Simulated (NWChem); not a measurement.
System: C₂H₄O₂Si; SMILES C1=CO[SiH2]O1

NWChem input:

```
start job
memory heap 200 mb stack 900 mb global 1100 mb
geometry units angstroms noautosym nocenter noautoz
  C      0.000000    -0.668075     1.280365
  C      0.000000     0.668075     1.280365
  O      0.000000     1.262306     0.020077
  Si     0.000000     0.000000    -1.103577
  O      0.000000    -1.262306     0.020077
  H      0.000000    -1.342884     2.124703
  H      0.000000     1.342884     2.124703
  H     -1.215325     0.000000    -1.954604
  H      1.215325     0.000000    -1.954604
end
basis spherical
  C library def2-svp
  O library def2-svp
  Si library def2-svp
  H library def2-svp
end
dft
  xc pbe0
  iterations 150
end
property
  efieldgrad
end
task dft property
```

NWChem printed, in part:

```
             Northwest Computational Chemistry Package (NWChem) 7.3.0
             --------------------------------------------------------

                             Geometry "geometry" -> ""
                             -------------------------

 Output coordinates in angstroms (scale by  1.889725989 to convert to a.u.)

  No.       Tag          Charge          X              Y              Z
 ---- ---------------- ---------- -------------- -------------- --------------
    1 C                    6.0000     0.00000000    -0.66807500     1.28036500
    2 C                    6.0000     0.00000000     0.66807500     1.28036500
    3 O                    8.0000     0.00000000     1.26230600     0.02007700
    4 Si                  14.0000     0.00000000     0.00000000    -1.10357700
    5 O                    8.0000     0.00000000    -1.26230600     0.02007700
    6 H                    1.0000     0.00000000    -1.34288400     2.12470300
    7 H                    1.0000     0.00000000     1.34288400     2.12470300
    8 H                    1.0000    -1.21532500     0.00000000    -1.95460400
    9 H                    1.0000     1.21532500     0.00000000    -1.95460400

 Effective nuclear repulsion energy (a.u.)     232.6877479529

                              NWChem Property Module
                              ----------------------

  itol2e modified to match energy
  convergence criterion.

                                 NWChem DFT Module
                                 -----------------

 Summary of "ao basis" -> "ao basis" (spherical)
 ------------------------------------------------------------------------------
       Tag                 Description            Shells   Functions and Types
 ---------------- ------------------------------  ------  ---------------------
 C                          def2-svp                 6       14   3s2p1d
 O                          def2-svp                 6       14   3s2p1d
 Si                         def2-svp                 8       18   4s3p1d
 H                          def2-svp                 3        5   2s1p

  itol2e modified to match energy
  convergence criterion.

[...]

          -----------------------
          Electric field gradient
          -----------------------

 1 a.u. = 0.324123 10**(16) esu/cm**3  ( or statvolts/cm**2 ) = 0.97174 10**(22) v/m**2

 ------------------------------------------------------------
   Atom      X         Y         Z
 ------------------------------------------------------------
    1 C    0.00000  -1.26248   2.41954
 ------------------------------------------------------------

 Electric field gradient in molecular frame (a.u.)
         XX             YY             ZZ             XY             XZ             YZ
 ------------------------------------------------------------------------------------------
        0.042470       0.172206      -0.214677       0.000000       0.000000      -0.197462

 Principal components (a.u.) and orientation
 of principal axis w.r.t. absolute frame                      Asymmetry parameter eta
 --------------------------------------------------------------------------------------
       -0.297660       0.255190       0.042470                       0.714638

       -0.000000       0.000000       1.000000
        0.387429       0.921899       0.000000
        0.921899      -0.387429       0.000000

 ------------------------------------------------------------
   Atom      X         Y         Z
 ------------------------------------------------------------
    2 C    0.00000   1.26248   2.41954
 ------------------------------------------------------------

 Electric field gradient in molecular frame (a.u.)
         XX             YY             ZZ             XY             XZ             YZ
 ------------------------------------------------------------------------------------------
        0.042470       0.172206      -0.214677      -0.000000      -0.000000       0.197462

 Principal components (a.u.) and orientation
 of principal axis w.r.t. absolute frame                      Asymmetry parameter eta
 --------------------------------------------------------------------------------------
       -0.297660       0.255190       0.042470                       0.714638

       -0.000000      -0.000000       1.000000
       -0.387429       0.921899       0.000000
        0.921899       0.387429       0.000000

 ------------------------------------------------------------
   Atom      X         Y         Z
 ------------------------------------------------------------
    3 O    0.00000   2.38541   0.03794
 ------------------------------------------------------------

 Electric field gradient in molecular frame (a.u.)
         XX             YY             ZZ             XY             XZ             YZ
 ------------------------------------------------------------------------------------------
        1.040095       0.382885      -1.422980       0.000000       0.000000       0.256246

 Principal components (a.u.) and orientation
 of principal axis w.r.t. absolute frame                      Asymmetry parameter eta
 --------------------------------------------------------------------------------------
       -1.458636       1.040095       0.418541                       0.426120

       -0.000000       1.000000      -0.000000
       -0.137821       0.000000       0.990457
        0.990457       0.000000       0.137821

 ------------------------------------------------------------
   Atom      X         Y         Z
 ------------------------------------------------------------
    4 Si   0.00000   0.00000  -2.08546
 ------------------------------------------------------------

[...]
```

Level: PBE0/def2-SVP. Coordinates come from a B3LYP/6-31G* (spherical d) optimisation. NWChem prints the field gradient with the sign opposite to the second derivative of the potential.
